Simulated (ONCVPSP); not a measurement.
Scattering properties, ONCV potential for Cm

- Element: Cm (Z = 96)
- Generator: ONCVPSP 4.0.1
- Type: optimised norm-conserving Vanderbilt (ONCV)
- Functional: PBE
- Relativity: scalar-relativistic
- Frozen core: [Rn] 5f7
- Valence charge: 3
- Reference configuration: 6d1 7s1 (charge +1)
- Partial waves: 7s: rc 2.80 bohr, ncon 4, nbas 7, qcut 2 1/bohr, local; p scattering state at 0.35 Ha: rc 3.50 bohr, ncon 3, nbas 6, qcut 2.2 1/bohr, 2 projectors, debl 3.2 Ha; 6d: rc 2.80 bohr, ncon 4, nbas 7, qcut 3.6 1/bohr, 2 projectors, debl 3.1 Ha
- Local potential: the s channel
- Core correction: Teter function, fcfact 1.75, rcfact 1.3

In the p channel the program set the typed energies aside and used 0.050, 3.250 Ha.

The phase is arctan(r·R′/R) of the radial function R(r), unwrapped; energies in Ha, scanned from -2 to 5 Ha. A pole is an energy at which the radial function vanishes at the test radius. The pseudo phase is shifted by a multiple of π to meet the all-electron one at the reference energy, and phase errors are pseudo minus all-electron; the curves can meet again beyond the range given. Levels narrower than the energy grid can be missing from the lists of poles.

```tsv
channel	radius (bohr)	reference energy (Ha)	poles, all-electron	poles, pseudo	unbroken range about the reference energy with phases within 0.05 rad	phase error 1 Ha above the reference energy (rad)
s	2.84	-0.36	1.11	0.83, 3.70	-2.0 to 0.8	-0.037
p	3.56	0.05	-1.17, 0.80, 3.60	0.71, 3.55	-0.2 to 1.0	-0.055
d	2.84	-0.29	0.26, 3.62	0.27, 3.65	below 1.3	+0.007
```

Phases in the p channel:

```
E (Ha)  all-electron   pseudo
 -1.98         1.377   -1.758
 -1.80         1.359   -1.771
 -1.62         1.334   -1.787
 -1.44         1.290   -1.808
 -1.26         1.034   -1.835
 -1.08        -1.760   -1.871
 -0.90        -1.862   -1.924
 -0.72        -1.956   -2.010
 -0.54        -2.110   -2.168
 -0.36        -2.464   -2.537
 -0.18        -3.359   -3.402
  0.00        -4.132   -4.133
  0.18        -4.423   -4.426
  0.36        -4.556   -4.565
  0.54        -4.634   -4.651
  0.72        -4.690   -4.715
  0.90        -4.736   -4.774
  1.08        -4.781   -4.841
  1.26        -4.832   -4.934
  1.44        -4.902   -5.112
  1.62        -5.026   -5.630
  1.80        -5.348   -6.872
  1.98        -6.519   -7.404
  2.16        -7.359   -7.578
  2.34        -7.584   -7.663
  2.52        -7.679   -7.714
  2.70        -7.734   -7.749
  2.88        -7.770   -7.776
  3.06        -7.796   -7.798
  3.24        -7.818   -7.818
  3.42        -7.837   -7.838
  3.60        -7.854   -7.862
  3.78        -7.870   -7.896
  3.96        -7.887   -7.980
  4.14        -7.906   -9.330
  4.32        -7.928  -10.828
  4.50        -7.956  -10.912
  4.68        -7.996  -10.944
  4.86        -8.062  -10.962
```

The ONCVPSP run behind this took 7.7 s of wall time on one thread (processor not recorded).
